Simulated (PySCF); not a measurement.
Unknowns

PySCF calculation with shielding tensors at PBE0/pcSseg-1 (GIAO) and GFN2-xTB geometry; relativity neglected, one averaged value for each set of equivalent atoms, single conformer, no solvent.

Chemical shifts δ = σref − σ; TMS for $^{1}$H (σref 31.72) and $^{13}$C (σref 186.93), all at this level. Where no couplings were computed, multiplicities follow the n + 1 count of equivalent neighbours, and m marks all less simple cases (inequivalent or close neighbours, rings, F or P nearby). Shifts are as computed. Against solution values, carbons near 30 ppm lie about +3 ppm off and those near 130 ppm about +5 ppm. Of 1309 compounds with measured shifts, 239 miss one by over three times the rms of a fit or turn the order of signals round; such compounds aren't used in these exercises.

(1) C5H10O2. $^{1}$H NMR (500 MHz, computed): δ 4.98 (m, 2H), 4.49 (m, 2H), 3.84 (d, 2H), 3.27 (s, 3H), 3.10 (m, 1H). $^{13}$C{$^{1}$H} NMR (computed): δ 80.3, 78.3, 59.8, 39.4. Give a structure.

(2) C2H8O4Si2. $^{1}$H NMR (400 MHz, computed): δ 5.20 (s, 3H), 5.12 (s, 2H), 3.90 (s, 3H). $^{13}$C{$^{1}$H} NMR (computed): δ 160.1, 56.3. Give a structure.

## Answers

(1) SMILES COCC1COC1. The formula gives 1 degree of unsaturation (1 ring in the answer). 4 carbon signals for 5 carbons: some carbons are equivalent by symmetry or fast rotation. Carbon types of the structure: 1 × CH, 3 × CH2, 1 × CH3, which accounts for all hydrogens. δC 80.3, 78.3: sp3 CH2 bonded to O; the inductive effect lowers its shielding. δC 59.8: methyl carbon bonded to O; deshielded by the electronegative neighbour. δC 39.4: sp3 CH in a ring; aliphatic region, no heteroatom directly attached. δH 4.98, 4.49, 3.84: hydrogen on an sp3 CH2 bonded to O; its carbon carries O, an electronegative neighbour.

This is the structure that produced the data.

(2) SMILES O(C(OC)=O)[SiH2]O[SiH3]. The formula gives 1 degree of unsaturation (no ring in the answer). 2 carbon signals for 2 carbons: no two carbons are equivalent. Carbon types of the structure: 1 × C, 1 × CH3, leaving 5 H on heteroatoms. δC 160.1: carbonate carbon; lone-pair donation from the attached heteroatom keeps it upfield of a ketone carbonyl. δC 56.3: methyl carbon bonded to O; deshielded by the electronegative neighbour. δH 5.12: hydrogen on a silicon bonded to 2 O. δH 3.90: hydrogen on a methyl carbon bonded to O; its carbon carries O, hence the downfield position.

This is the structure that produced the data.

Of two timed runs behind this (PBE0/pcSseg-1 NMR shielding; inputs of 16 to 17 atoms), the shorter needed 60 s of wall time and the longer 67 s, on one thread of Arm Neoverse N1 or Intel Xeon at 2.5 GHz. The hosts were shared, so the times are rough.
